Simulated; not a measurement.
The same substitution along the group O, S, Te.

Gas-phase electronic energies from the program, PBE0-D4/def2-TZVP geometries. CBS: MP2 limit from def2 TZ/QZ plus the TZ coupled-cluster correction, frozen cores. This one scheme is used for every species. DFT in def2-TZVPP. Elements past krypton have def2 core potentials. For Te outer-core shells are correlated without core-valence functions, which leaves a few kJ/mol of doubt a bond. One conformer a species, not always the lowest.

```csv
reaction,CCSD(T)/CBS(def2) (eV)
`CCCO` + NH₃ → `CCCN` + H₂O,?
`CCCS` + NH₃ → `CCCN` + H₂S,0.28
`CCC[TeH]` + NH₃ → `CCCN` + H₂Te,0.47
```

(1) Fill in the missing values. (Estimate.)

Largest T1 diagnostic: 0.010, for H₂Te.

## Answers

(1) The program gave: `CCCO` + NH₃ → `CCCN` + H₂O: -0.13 eV.

Wall times of runs on species here: CCSD(T)/def2-TZVPP single point (8 runs), 0.3 s to 4.1 min each. They ran on 2 to 4 threads of various AMD EPYC, Arm Neoverse and Intel Xeon processors (where recorded). Some shared hosts; development build.
